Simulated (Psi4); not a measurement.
C2H6B, charge +1, singlet, geometry from GFN2-xTB (a state made from the parent by changing its charge); FNO-CCSD(T)/STO-3G in Psi4 1.11.

Here is a job for Psi4.
```
memory 2 GB

molecule mol {
1 1
C     1.466451   -0.103800    0.026186
B     0.000000    0.000000   -0.000000
C    -1.466451    0.103800   -0.026186
H     1.842185   -0.954529   -0.554860
H     1.962208    0.784280   -0.383778
H     1.864918   -0.231041    1.039875
H    -1.958855   -0.698401    0.536436
H    -1.877252    0.056299   -1.041823
H    -1.833204    1.043393    0.404150
}

set {
  basis sto-3g
  reference rhf
}

energy('fno-ccsd(t)')
print_variables()
```

It wrote (shortened):

```
   => Loading Basis Set <=

    Name: STO-3G
    Role: ORBITAL
    Keyword: BASIS

         ---------------------------------------------------------
                                   SCF
               by Justin Turney, Rob Parrish, Andy Simmonett
                          and Daniel G. A. Smith
                              RHF Reference
         ---------------------------------------------------------

  ==> Geometry <==

    Molecular point group: c1
    Full point group: C1

    Geometry (in Angstrom), charge = 1, multiplicity = 1:

       Center              X                  Y                   Z               Mass
    ------------   -----------------  -----------------  -----------------  -----------------
         C            1.466451000000    -0.103800024547     0.026186000000    12.000000000000
         B           -0.000000000000    -0.000000024547    -0.000000000000    11.009305360000
         C           -1.466451000000     0.103799975453    -0.026186000000    12.000000000000
         H            1.842185000000    -0.954529024547    -0.554860000000     1.007825032230
         H            1.962208000000     0.784279975453    -0.383778000000     1.007825032230
         H            1.864918000000    -0.231041024547     1.039875000000     1.007825032230
         H           -1.958855000000    -0.698401024547     0.536436000000     1.007825032230
         H           -1.877252000000     0.056298975453    -1.041823000000     1.007825032230
         H           -1.833204000000     1.043392975453     0.404150000000     1.007825032230

  Running in c1 symmetry.

  Rotational constants: A =      2.72677  B =      0.21982  C =      0.21982 [cm^-1]
  Rotational constants: A =  81746.58031  B =   6590.08322  C =   6590.08310 [MHz]
  Nuclear repulsion =   61.249727478237872

  Charge       = 1
  Multiplicity = 1
  Electrons    = 22
  Nalpha       = 11
  Nbeta        = 11

  ==> Algorithm <==

  SCF Algorithm Type is PK.
  DIIS enabled.
  MOM disabled.
  Fractional occupation disabled.
  Guess Type is SAD.
  Energy threshold   = 1.00e-08
  Density threshold  = 1.00e-08
  Integral threshold = 1.00e-12

  ==> Primary Basis <==

  Basis Set: STO-3G
    Blend: STO-3G
    Number of shells: 15
    Number of basis functions: 21
    Number of Cartesian functions: 21
    Spherical Harmonics?: true
    Max angular momentum: 1

  ==> Integral Setup <==

  Using in-core PK algorithm.
   Calculation information:
      Number of atoms:                   9
      Number of AO shells:              15
      Number of primitives:             45
      Number of atomic orbitals:        21
      Number of basis functions:        21

      Integral cutoff                 1.00e-12
      Number of threads:                 1

  Performing in-core PK
  Using 53592 doubles for integral storage.
  We computed 7140 shell quartets total.
  Whereas there are 7260 unique shell quartets.

  ==> DiskJK: Disk-Based J/K Matrices <==

    J tasked:                  Yes
    K tasked:                  Yes
    wK tasked:                  No
    Schwarz Cutoff:          1E-12

  Minimum eigenvalue in the overlap matrix is 1.7857913832E-01.
  Reciprocal condition number of the overlap matrix is 7.4277854769E-02.
    Using symmetric orthogonalization.

  ==> Pre-Iterations <==

  SCF Guess: Superposition of Atomic Densities via on-the-fly atomic UHF (no occupation information).

   -------------------------
    Irrep   Nso     Nmo
   -------------------------
     A         21      21
   -------------------------
    Total      21      21
   -------------------------

  ==> Iterations <==

                        Total Energy        Delta E     RMS |[F,P]|

   @RHF iter SAD:   -99.91763095914730   -9.99176e+01   0.00000e+00
   @RHF iter   1:  -102.41285669711677   -2.49523e+00   9.73305e-03 ADIIS/DIIS
   @RHF iter   2:  -102.44497991669928   -3.21232e-02   1.36569e-03 ADIIS/DIIS
   @RHF iter   3:  -102.44605514049114   -1.07522e-03   5.19246e-04 ADIIS/DIIS
   @RHF iter   4:  -102.44619849545865   -1.43355e-04   1.04038e-04 ADIIS/DIIS
   @RHF iter   5:  -102.44620553017585   -7.03472e-06   1.85772e-05 DIIS
   @RHF iter   6:  -102.44620570740571   -1.77230e-07   1.00796e-06 DIIS
   @RHF iter   7:  -102.44620570778491   -3.79202e-10   1.01339e-07 DIIS
   @RHF iter   8:  -102.44620570778925   -4.33431e-12   6.79131e-09 DIIS
  Energy and wave function converged.

  ==> Post-Iterations <==

    Orbital Energies [Eh]
    ---------------------

    Doubly Occupied:

       1A    -11.289012     2A    -11.289001     3A     -7.820524
       4A     -1.208195     5A     -1.180083     6A     -0.846343
       7A     -0.793222     8A     -0.793222     9A     -0.771626
      10A     -0.759715    11A     -0.759715

    Virtual:

      12A     -0.069853    13A     -0.069853    14A      0.290476
      15A      0.432558    16A      0.432559    17A      0.497943
      18A      0.497944    19A      0.517513    20A      0.519498
      21A      0.797425

    Final Occupation by Irrep:
              A
    DOCC [    11 ]
    NA   [    11 ]
    NB   [    11 ]

  @RHF Final Energy:  -102.44620570778925

   => Energetics <=

    Nuclear Repulsion Energy =             61.2497274782378724
    One-Electron Energy =                -252.3705522587972609
    Two-Electron Energy =                  88.6746190727701418
    Total Energy =                       -102.4462057077892467

Computation Completed

Properties will be evaluated at   0.000000,   0.000000,   0.000000 [a0]

Properties computed using the SCF density matrix

 Multipole Moments:

 ------------------------------------------------------------------------------------
     Multipole            Electronic (a.u.)      Nuclear  (a.u.)        Total (a.u.)
 ------------------------------------------------------------------------------------

 L = 1.  Multiply by 2.5417464519 to convert [e a0] to [Debye]
 Dipole X            :         -0.0000003           -0.0000000           -0.0000003
 Dipole Y            :         -0.0000005            0.0000008            0.0000004
 Dipole Z            :         -0.0000000            0.0000000           -0.0000000
 Magnitude           :                                                    0.0000005

 ------------------------------------------------------------------------------------

 MINTS: Wrapper to libmints.
   by Justin Turney

   Calculation information:
      Number of threads:                 1
      Number of atoms:                   9
      Number of AO shells:              15
      Number of SO shells:              15
      Number of primitives:             45
      Number of atomic orbitals:        21
      Number of basis functions:        21

      Number of irreps:                  1
      Integral cutoff                 1.00e-12
      Number of functions per irrep: [  21 ]

 OEINTS: Overlap, kinetic, potential, dipole, and quadrupole integrals
         stored in file 35.

      Computed 26268 non-zero two-electron integrals.
        Stored in file 33.

Traceback (most recent call last):
  File "psi4", line 375, in <module>
  File "<string>", line 30, in <module>
  File "site-packages/psi4/driver/driver.py", line 533, in energy
  File "site-packages/psi4/driver/procrouting/proc.py", line 939, in select_fnoccsd_t_
  File "site-packages/psi4/driver/procrouting/proc.py", line 5712, in run_fnocc

RuntimeError:
Fatal Error: ndocc must be less than nvirt
The most recent 5 function calls were:

psi::PsiException::PsiException(std::__cxx11::basic_string<char, std::char_traits<char>, std::allocator<char> >, char const*, int)

Printing out the relevant lines from the Psithon --> Python processed input file:
    H    -1.833204    1.043393    0.404150
    ""","mol")
    core.IO.set_default_namespace("mol")
    core.set_global_option("BASIS", "sto-3g")
    core.set_global_option("REFERENCE", "rhf")
--> energy('fno-ccsd(t)')
    print_variables()

!----------------------------------------------------------------------------------!
!                                                                                  !
! Fatal Error: ndocc must be less than nvirt                                       !
! The most recent 5 function calls were:                                           !
! psi::PsiException::PsiException(std::__cxx11::basic_string<char,                 !
!     std::char_traits<char>, std::allocator<char> >, char const*, int)            !
!                                                                                  !
!----------------------------------------------------------------------------------!
```

The program stopped with an error.
